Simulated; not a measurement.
Reactions of `CS[Si]O[SiH3]`.

Computed with an electronic-structure code on PBE0-D4/def2-TZVP structures; ΔE is electronic, products minus reactants. CCSD(T)/CBS adds triple-zeta CCSD(T) − MP2 to the extrapolated MP2 energy (def2 sets, frozen cores). This one scheme is used for every species. One conformer a species, not always the lowest.

(1) Order these by ΔE at CCSD(T)/CBS, lowest first. (Estimate.)
A. `CS[Si]O[SiH3]` → `[SiH3]S[SiH]1CO1`
B. `CS[Si]O[SiH3]` + H–F → `F[Si]O[SiH3]` + CH₃SH
C. `CS[Si]O[SiH3]` → `O[Si]1(S)C[SiH2]1`
D. `CS[Si]O[SiH3]` → `CS[Si]O` + `[SiH2]`
E. `CS[Si]O[SiH3]` + H₂S → `[SiH3]O[Si]S` + CH₃SH
F. `CS[Si]O[SiH3]` + silanol → `[SiH3]O[Si]O[SiH3]` + CH₃SH
G. `CS[Si]O[SiH3]` → `OC1([SiH3])[SiH2]S1`
H. `CS[Si]O[SiH3]` → `O=C([SiH3])S[SiH3]`

Largest T1 diagnostic: 0.017, for `O=C([SiH3])S[SiH3]`.

Results:

(1) B (-19.9 kcal/mol), F (-13.9 kcal/mol), E (+1.1 kcal/mol), C (+20.4 kcal/mol), A (+30.6 kcal/mol), H (+50.8 kcal/mol), G (+62.9 kcal/mol), D (+78.3 kcal/mol).

Wall-clock times of runs on species here: PBE0-D4/def2-TZVP vibrational analysis (10 runs), 0.9 s to 2.9 min each. They ran on 2 to 4 threads of various AMD EPYC, Arm Neoverse and Intel Xeon processors (where recorded). Some shared hosts; development build.
